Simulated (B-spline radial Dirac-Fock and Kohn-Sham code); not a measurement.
# Binding energies of Cf³⁺ in different valence configurations

Model: Dirac-Fock ΔSCF + Breit + QED. Program: an atomic code on a B-spline grid. Correlation energy is missing from these numbers.

Reference: the tabulated ground configuration [Rn] 5f9, with 2s 26056.3 eV, 2p1/2 25144.5 eV, 3d5/2 4286.2 eV, 5d3/2 177.2 eV, 5d5/2 164.6 eV, 6p1/2 67.77 eV, Kα1 115029.4 eV, Kβ1 129808.7 eV, Lα1 15656.1 eV, Lβ2 18969.3 eV.

Shifts from the reference in eV.

```
configuration  average energy      2s   2p1/2   3d5/2   5d3/2   5d5/2   6p1/2    Kα1    Kβ1    Lα1    Lβ2
 [Rn] 5f7 6d2          +20.73  +13.35  +13.15  +14.27  +11.64  +11.46   +7.42  -0.84  -1.81  -0.89  -0.75
 [Rn] 5f8 6d1           +8.62   +6.56   +6.46   +6.99   +5.78   +5.70   +3.72  -0.40  -0.87  -0.42  -0.37
 [Rn] 5f8 7p1          +15.92  +10.42  +10.32  +10.81   +9.52   +9.43   +7.00  -0.52  -0.94  -0.38  -0.28
 [Rn] 5f7 7s2          +24.28  +18.52  +18.26  +19.30  +16.46  +16.29  +11.30  -1.11  -1.99  -0.79  -0.54
 [Rn] 5f8 7s1           +9.21   +8.97   +8.86   +9.36   +8.08   +8.00   +5.61  -0.55  -0.97  -0.38  -0.28
```

Values without a named source are computed, but for edge energies of neutral atoms, which are taken from tables.
